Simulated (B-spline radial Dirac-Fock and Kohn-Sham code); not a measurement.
## Cross section and asymmetry of the 6d5/2 subshell of Db

System: the free dubnium atom, configuration 1s2 2s2 2p6 3s2 3p6 3d10 4s2 4p6 4d10 4f14 5s2 5p6 5d10 5f14 6s2 6p6 6d3 7s2 (predicted ground configuration). The computed 6d5/2 threshold is 5.11 eV; without correlation, outer thresholds are uncertain by 1 to 2 eV. With an open shell the threshold is an average over the terms of the final ion.

The run's input, task.json:

```json
{"items": [{
  "Z": 105,
  "q": 0,
  "cfg": [[1, 0, 2], [2, 0, 2], [2, 1, 6], [3, 0, 2], [3, 1, 6], [3, 2, 10], [4, 0, 2], [4, 1, 6], [4, 2, 10], [4, 3, 14], [5, 0, 2], [5, 1, 6], [5, 2, 10], [5, 3, 14], [6, 0, 2], [6, 1, 6], [6, 2, 3], [7, 0, 2]],
  "A": 268,
  "rrms": 5.9599,
  "do": ["binding", "quiet", "photo", "scan"],
  "hv": [21.22, 40.81, 60, 80, 100, 150, 200, 300, 400, 600, 800, 1000, 1253.6, 1486.9, 2000, 2984.4, 4000, 5414.7, 6000, 8047.8, 9251.7, 12000, 15000, 17479.3, 22162.9, 30000, 40000, 59318.2, 80000, 100000, 150000, 200000]
}]}
```

Command: `python xray_run.py task.json out`

Method: the independent-particle Dirac-Slater model, thresholds from Dirac-Fock. Computed with a radial B-spline solver. Interchannel coupling and autoionising resonances are not included, so magnitudes near threshold are approximate.

```csv
kinetic energy (eV),σ (Mb),β
1.5,8.68,0.09
1.9,9.25,0.00
2.3,9.92,-0.05
2.9,10.7,-0.09
3.7,11.5,-0.09
4.6,12.4,-0.06
5.7,13.2,0.00
7.2,13.9,0.08
9.0,14.0,0.18
11.2,13.3,0.29
14.0,11.4,0.42
17.5,8.74,0.55
21.9,5.88,0.69
27.4,3.58,0.84
34.2,2.04,1.01
42.8,1.12,1.20
53.5,0.594,1.41
66.9,0.309,1.63
83.7,0.158,1.84
104.7,0.0782,1.98
130.9,0.0360,1.94
163.6,0.0160,1.44
204.6,0.00828,0.44
255.8,0.00587,-0.32
319.9,0.00519,-0.44
400.0,0.00494,-0.18
```

The cross section shows no minimum in this range. Its largest value, 14.0 Mb, lies 9 eV above threshold, delayed by the centrifugal barrier of the l+1 channel. β ranges from -0.44 (at 319.9 eV) to 1.98.
